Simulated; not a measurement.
Reactions of ClFH4OSi2 (`F[SiH](Cl)O[SiH3]`).

Calculated with an electronic-structure code (gas phase, PBE0-D4/def2-TZVP geometries, no zero-point term in ΔE). CCSD(T)/CBS is the MP2 limit (def2-TZVPP, def2-QZVPP) plus CCSD(T) − MP2 in def2-TZVPP, frozen cores. This one scheme is used for every species. DFT in def2-TZVPP. For Ge outer-core shells are correlated without core-valence functions, which leaves a few kJ/mol of doubt a bond. Scalar relativity is left out up to krypton. Each species was taken in one conformer, which may not be the lowest.

```csv
reaction,PBE0-D4 (kJ/mol),CCSD/CBS(def2) (kJ/mol),CCSD(T)/CBS(def2) (kJ/mol)
`F[SiH](Cl)O[SiH3]` + SiH₄ → `F[SiH]([SiH3])Cl` + `O[SiH3]`,129,149,146
`F[SiH](Cl)O[SiH3]` + H₂ → `F[SiH2]Cl` + `O[SiH3]`,112,118,120
`F[SiH](Cl)O[SiH3]` + `CN([SiH2]F)[SiH2]F` → `F[Si](F)(Cl)O[SiH3]` + `CN([SiH3])[SiH2]F`,3,4,5
`F[SiH](Cl)O[SiH3]` + `F[Si](F)(Cl)[NH][GeH2][Cl]` → `F[SiH](Cl)[NH][GeH2][Cl]` + `F[Si](F)(Cl)O[SiH3]`,4,3,3
`F[SiH](Cl)O[SiH3]` + `[F][GeH]([F])[GeH3]` → `F[SiH](Cl)[GeH3]` + `[F][GeH]([F])[O][SiH3]`,93,96,95
`F[SiH](Cl)O[SiH3]` + `[BH2][GeH2][F]` → `B[Si](F)(Cl)O[SiH3]` + `[F][GeH3]`,10,17,16
`F[SiH](Cl)O[SiH3]` + `C=CC` → `C=CC[SiH](F)Cl` + `O[SiH3]`,120,132,129
```

Largest T1 diagnostic: 0.012, for `[F][GeH]([F])[GeH3]`.

Wall-clock times of runs on species here: PBE0-D4/def2-TZVP vibrational analysis (12 runs), 0.15 s to 2.7 min each. They ran on 2 to 4 threads of various AMD EPYC, Arm Neoverse and Intel Xeon processors (where recorded), plus one NVIDIA H100 GPU for one of the runs. Some shared hosts and GPUs; development build.
